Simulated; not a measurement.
Gas-phase electronic energies from the program, PBE0-D4/def2-TZVP geometries. CCSD(T)/CBS adds triple-zeta CCSD(T) − MP2 to the extrapolated MP2 energy (def2 sets, frozen cores). Functionals use def2-TZVPP. B3LYP here is the variant with VWN-RPA as its local correlation; programs differ in this. For Se outer-core shells are correlated without core-valence functions, which leaves a few kJ/mol of doubt a bond. Scalar relativity is left out up to krypton. One conformer a species, not always the lowest.

Reaction (redistribution): `C=N[BH][AlH][NH2]` + `CNC[SeH]` → `C=NB[SeH]` + `CN[CH2][AlH][NH2]`

```json
{"level": "PBE-D4", "ΔE (kcal/mol)": "-20.4", "difference from CCSD(T)/CBS": "3.1"}
{"level": "r2SCAN-D4", "ΔE (kcal/mol)": "-22.7", "difference from CCSD(T)/CBS": "0.8"}
{"level": "PBE0-D4", "ΔE (kcal/mol)": "-22.5", "difference from CCSD(T)/CBS": "1.0"}
{"level": "B3LYP-D4", "ΔE (kcal/mol)": "-22.7", "difference from CCSD(T)/CBS": "0.8"}
{"level": "ωB97M-V", "ΔE (kcal/mol)": "-24.7", "difference from CCSD(T)/CBS": "-1.2"}
{"level": "B2PLYP", "ΔE (kcal/mol)": "-23.1", "difference from CCSD(T)/CBS": "0.4"}
{"level": "PBE", "ΔE (kcal/mol)": "-20.0", "difference from CCSD(T)/CBS": "3.5"}
{"level": "r2SCAN", "ΔE (kcal/mol)": "-22.6", "difference from CCSD(T)/CBS": "0.9"}
{"level": "B3LYP", "ΔE (kcal/mol)": "-21.9", "difference from CCSD(T)/CBS": "1.6"}
{"level": "HF/def2-TZVPP", "ΔE (kcal/mol)": "-25.5", "difference from CCSD(T)/CBS": "-2.0"}
{"level": "CCSD/def2-TZVPP", "ΔE (kcal/mol)": "-23.6", "difference from CCSD(T)/CBS": "-0.1"}
{"level": "CCSD(T)/def2-TZVPP", "ΔE (kcal/mol)": "-23.0", "difference from CCSD(T)/CBS": "0.5"}
{"level": "HF/def2-QZVPP", "ΔE (kcal/mol)": "-25.4", "difference from CCSD(T)/CBS": "-1.9"}
{"level": "MP2/def2-QZVPP", "ΔE (kcal/mol)": "-25.3", "difference from CCSD(T)/CBS": "-1.8"}
{"level": "SCS-MP2/def2-QZVPP", "ΔE (kcal/mol)": "-24.5", "difference from CCSD(T)/CBS": "-1.0"}
{"level": "MP2/CBS(def2)", "ΔE (kcal/mol)": "-25.6", "difference from CCSD(T)/CBS": "-2.1"}
{"level": "CCSD(T)/CBS", "ΔE (kcal/mol)": "-23.5", "difference from CCSD(T)/CBS": "0"}
```

Largest T1 diagnostic among the species: 0.017.

From PBE to PBE0 (25 % exact exchange), in def2-TZVPP and without D4, ΔE moves by −2.1 kcal/mol.

CCSD(T)/CBS has its own doubt, a few kJ/mol and more with outer-core shells, so smaller differences from it don't rank the levels.

Wall-clock times of runs on species here (8 to 14 atoms): PBE-D4/def2-TZVPP single point (4 runs), 1.9 to 4.1 s each; B3LYP-D4/def2-TZVPP single point (4 runs), 3.3 to 9 s each; B97M-V/def2-TZVPP single point (2 runs), 7 to 13 s each; wB97M-V/def2-TZVPP single point (4 runs), 7 to 18 s each; PBE0-D4/def2-TZVP relaxation (4 runs), 29 to 57 s each; PBE0-D4/def2-TZVP vibrational analysis (2 runs), 1.9 to 2.5 min each. They ran on 2 to 4 threads of Arm Neoverse V1 or Intel Xeon Platinum 8375C (where recorded). Some hosts were shared, so the times are rough. The program was a development build.
